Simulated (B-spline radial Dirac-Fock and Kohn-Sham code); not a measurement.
# Form factor and incoherent scattering function of Cm⁸²⁺

System: Cm⁸²⁺, [Ne] 3s2 3p2.

Method: relativistic Hartree-Fock (Dirac-Fock) wave functions, averaged over the configuration. Computed with an atomic code on a B-spline grid. f₀ is the Fourier transform of the spherical electron density, S the Waller-Hartree incoherent function, and s = sin θ/λ.

```csv
s (Å⁻¹),f₀,S
0,14.000,0.000
0.05,13.998,0.003
0.1,13.992,0.010
0.15,13.983,0.023
0.2,13.970,0.041
0.25,13.953,0.063
0.3,13.932,0.091
0.35,13.908,0.123
0.4,13.880,0.161
0.45,13.848,0.202
0.5,13.813,0.249
0.6,13.732,0.355
0.7,13.637,0.477
0.8,13.530,0.615
0.9,13.411,0.767
1,13.279,0.932
1.1,13.137,1.107
1.2,12.985,1.293
1.4,12.655,1.685
1.6,12.294,2.098
1.8,11.911,2.520
2,11.513,2.941
2.5,10.493,3.943
3,9.505,4.826
3.5,8.608,5.580
4,7.826,6.227
5,6.592,7.314
6,5.668,8.238
```

f₀ starts at the number of electrons, 14, and has fallen to half at s ≈ 4.67 Å⁻¹. The sum of ⟨r²⟩ over the electrons is 0.1030 bohr².
